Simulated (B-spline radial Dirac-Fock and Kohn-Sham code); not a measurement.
In the model described below, a K (1s) vacancy in the Pa³⁺ ion, 1s2 2s2 2p6 3s2 3p6 3d10 4s2 4p6 4d10 4f14 5s2 5p6 5d10 5f2 6s2 6p6, inside a Watson sphere of charge -3 and radius 3 Å (a model of the Madelung potential; inside it an electron's potential energy is raised by 14.4 eV), lives for 0.0074 fs, which corresponds to a natural width of 89.0 eV. Out of 1000 such holes, about 977 decay by emitting a photon and the rest by ordinary Auger emission. The strongest X-ray line is Kα1 (K-L3) at 95863.1 eV, with 48 % of the radiative rate. The strongest electron group is K-L2L3 near 75204 eV, with 19 % of the non-radiative rate.

Model: one-electron (LDA, Dirac) transition rates at Dirac-Fock energies. Program: a radial atomic solver.

Values without a named source are computed, but for edge energies of neutral atoms, which are taken from tables.
